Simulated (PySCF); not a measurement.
Cost against size for one kind of job: GIAO PBE0/pcSseg-1 NMR shielding, non-relativistic, gas phase in PySCF 2.14.0, density-fitted response routines; work: shieldings, charges and field gradients. Hardware: an Arm Neoverse N1 with one thread, shared host. Times come from a shared host and carry two figures at best. Peak memory is the resident size of the whole Python process, interpreter and libraries included.

```json
{"species (SMILES)": "C[Si@@H](F)C#[C][GeH3]", "atoms": "13", "electrons": "80", "basis functions": "168", "SCF cycles": "12", "wall time": "39 s", "peak memory": "0.72 GiB"}
{"species (SMILES)": "C[SiH2]C#[C][GeH2][F]", "atoms": "13", "electrons": "80", "basis functions": "168", "SCF cycles": "13", "wall time": "43 s", "peak memory": "0.72 GiB"}
{"species (SMILES)": "BSB/C=C\\CC=C", "atoms": "18", "electrons": "66", "basis functions": "193", "SCF cycles": "14", "wall time": "58 s", "peak memory": "0.85 GiB"}
{"species (SMILES)": "C#[C][Ge@H]([NH2])[O]CC=O", "atoms": "15", "electrons": "86", "basis functions": "195", "SCF cycles": "13", "wall time": "?", "peak memory": "?"}
{"species (SMILES)": "CO[Si@H](CCl)[SiH2]CCl", "atoms": "18", "electrons": "98", "basis functions": "214", "SCF cycles": "13", "wall time": "?", "peak memory": "?"}
{"species (SMILES)": "N#CCS[Si@H]([SiH3])C[SiH3]", "atoms": "19", "electrons": "94", "basis functions": "219", "SCF cycles": "14", "wall time": "88 s", "peak memory": "1.1 GiB"}
{"species (SMILES)": "C[O+]([AlH3-])CC(F)(F)C(F)(F)F", "atoms": "19", "electrons": "98", "basis functions": "234", "SCF cycles": "14", "wall time": "99 s", "peak memory": "1.1 GiB"}
```

Task: Estimate the withheld figures.

Result: `C#[C][Ge@H]([NH2])[O]CC=O`: 66 s, 0.99 GiB; `CO[Si@H](CCl)[SiH2]CCl`: 82 s, 0.95 GiB.
